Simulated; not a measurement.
Stepwise reaction of `CCB(Cl)Cl` with hydrogen sulfide, as a gas-phase model of exchange steps in deposition or etching. ΔE in kJ/mol; ΔG adds harmonic PBE0-D4 terms to CCSD(T)/CBS, at 1 bar.

Computed with an electronic-structure code on PBE0-D4/def2-TZVP structures; ΔE is electronic, products minus reactants. CBS: MP2 limit from def2 TZ/QZ plus the TZ coupled-cluster correction, frozen cores. This one scheme is used for every species. Functionals use def2-TZVPP. B3LYP here is the variant with VWN-RPA as its local correlation; programs differ in this. Each species was taken in one conformer, which may not be the lowest.

| step | reaction | PBE-D4 | B3LYP-D4 | ωB97M-V | CCSD(T)/CBS | ΔG(600 K) |
| --- | --- | --- | --- | --- | --- | --- |
| 2 | `CCB(S)Cl` + H₂S → `CCB(S)S` + HCl | 11.8 | 15.2 | 17.2 | 14.1 | 25.0 |

Q: Give the row of step 1, `CCB(Cl)Cl` + H₂S → `CCB(S)Cl` + HCl. (Best estimate.)

A: the program gave:
| step | reaction | PBE-D4 | B3LYP-D4 | ωB97M-V | CCSD(T)/CBS | ΔG(600 K) |
| --- | --- | --- | --- | --- | --- | --- |
| 1 | `CCB(Cl)Cl` + H₂S → `CCB(S)Cl` + HCl | 8.8 | 12.0 | 14.6 | 10.6 | 16.3 |

Q: By hand: ΔE of the 2 steps together at CCSD(T)/CBS.

A: (10.6) + (14.1) = 24.7 kJ/mol, or 12.3 kJ/mol a step.

In ΔE the steps differ by no more than 3.5 kJ/mol. All are uphill at CCSD(T)/CBS. ΔG lies between 16.3 and 25.0 kJ/mol a step. PBE-D4 differs from CCSD(T)/CBS by -2.3 to -1.8 kJ/mol a step. Isolated molecules leave out the surface, adducts and barriers. Largest T1 diagnostic: 0.012.

Wall times of runs on species here (2 to 12 atoms): PBE-D4/def2-TZVPP single point (5 runs), 0.2 to 3.3 s each; B3LYP-D4/def2-TZVPP single point (5 runs), 0.25 to 7 s each; PBE0-D4/def2-TZVP relaxation (5 runs), 0.6 to 33 s each; PBE0-D4/def2-TZVP vibrational analysis (5 runs), 1.5 s to 3.5 min each. They ran on 2 to 4 threads of Arm Neoverse V1 (where recorded). Some hosts were shared with other jobs. The program was a development build.
